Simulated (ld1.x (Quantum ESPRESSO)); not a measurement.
# LDA (PZ) ultrasoft dataset for Po (Z = 84), non-relativistic all-electron reference.

polonium (Po), ultrasoft, made with ld1.x (Quantum ESPRESSO) 7.5 (LDA (PZ), non-relativistic). Core [Xe] 4f14 5d10, reference 6s2 6p4. Waves: 6s (bound): rcut 1.50, rcutus 1.65 bohr; 6s channel at 2.95 Ry: rcut 1.50, rcutus 1.65 bohr; 6p (bound): rcut 2.05, rcutus 2.55 bohr; 6p channel at 0.9 Ry: rcut 2.05, rcutus 2.55 bohr. Local part: all-electron potential smoothed inside 2.05 bohr (lloc = -1). Core correction: none. Augmentation charge: PSQ, inside the norm-conserving radii.

(1) Does the generator finish with these settings?

## Answers

(1) No. ld1.x (Quantum ESPRESSO) 7.5 stopped with "chargeps: negative rho": the pseudo-density turned negative during the self-consistent test, most likely because a state had been found with a wrong node count and its wave set to zero before. Before that it printed "Warning: n=1, l=0 expected 0 nodes, found 1".

Timing: the calculation behind this lasted 0.25 s of wall time on one thread (processor not recorded).
